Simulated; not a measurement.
Fl, configuration [Rn] 5f14 6d10 7s2 7p2 (a chosen configuration; the ground configuration is not known). Calculated with a radial shooting solver on a logarithmic mesh with Libxc functionals: scalar-relativistic Kohn-Sham, PW91, spin-polarised, spherical densities, point nucleus; open shells are filled with parallel spins first (spin-orbit coupling, left out, can overturn this in heavy ions).

Normalised radial functions P(r) = r R(r), r in bohr:

```
   r/bohr * 7s down (the largest magnitude, 0.795, reaches the edge; | marks zero)
0.0009876                             | *
 0.001371                             | *
 0.001888                             |  *
 0.002621                             |  *
 0.003609                             |  *
 0.005011                             | *
   0.0069                             |*
 0.009579                             *
  0.01319                           * |
  0.01831                          *  |
  0.02522                         *   |
  0.03501                           * |
  0.04821                             | *
  0.06692                             |    *
  0.09216                             |   *
   0.1279                          *  |
   0.1762                      *      |
   0.2446                             |*
   0.3368                             |         *
   0.4676                             | *
   0.6439                *            |
   0.8939                    *        |
    1.231                             |            *
    1.709                             |                          *
    2.353                             |                       *
    3.267                             |           *
    4.499                             |   *
    6.245                             |*
      8.6                             *
    11.94                             *
```

7s down: eigenvalue -15.379 eV, 6 radial nodes at r = 0.00949, 0.0425, 0.112, 0.241, 0.487, 1.03 bohr, <r> = 2.13 bohr, 90 % of the charge inside 3.09 bohr.

Timing: the calculation behind this took 0.5 s of wall time on one thread (processor not recorded).
